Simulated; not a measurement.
Spin states of SiH2(Me)2, started from a rough parent molecule geometry. Each multiplicity (1, 3) was relaxed separately from this start (or a copy with other small noise):

```xyz
11

Si     0.1013    -0.6048    -0.4811
C      1.4643     0.6020    -0.0566
C     -1.5162    -0.0630     0.4838
H      0.4131    -1.9631    -0.1957
H     -0.1928    -0.4901    -1.9328
H      1.2179     1.6149    -0.3068
H      2.3700     0.3263    -0.5621
H      1.7019     0.5410     1.0368
H     -2.3212    -0.7503     0.2081
H     -1.8246     0.9241     0.2320
H     -1.4139    -0.1371     1.5744
```

Charge 0. Energies are electronic, without zero-point terms. Runs at multiplicity 5 are not shown (unconverged, doubtful or too high), so this orders the listed states alone. The multiplicity alone is fixed; the spatial state is the one that the search reached.

Results with r2SCAN/def2-TZVP (unrestricted):

| state | ΔE (kcal/mol) | <S²> | point group | bonding | Hessian |
|---|---|---|---|---|---|
| singlet | 0.0 | 0.00 | C2v | same bonds, tetrahedral | minimum |
| triplet | 86.0 | 2.01 | C1 | complex of CH5Si + CH3 (closest contact C···H 2.9 Å), C[SiH2].[CH3] | not converged to a minimum (a soft mode at 24i cm⁻¹ is left) |

- singlet: distances Si1–C2 1.872 Å, Si1–C3 1.872 Å, Si1–H4 1.490 Å, Si1–H5 1.490 Å; angles at Si1 107, 109, 110, 110, 110, 111°.
- triplet: distances Si1–C2 1.874 Å, Si1–H4 1.490 Å, Si1–H5 1.490 Å; angles at Si1 109, 112, 112°.

triplet: Which piece holds the spin is not read from the run.
triplet: Distances between the pieces and their soft modes are only loosely converged.
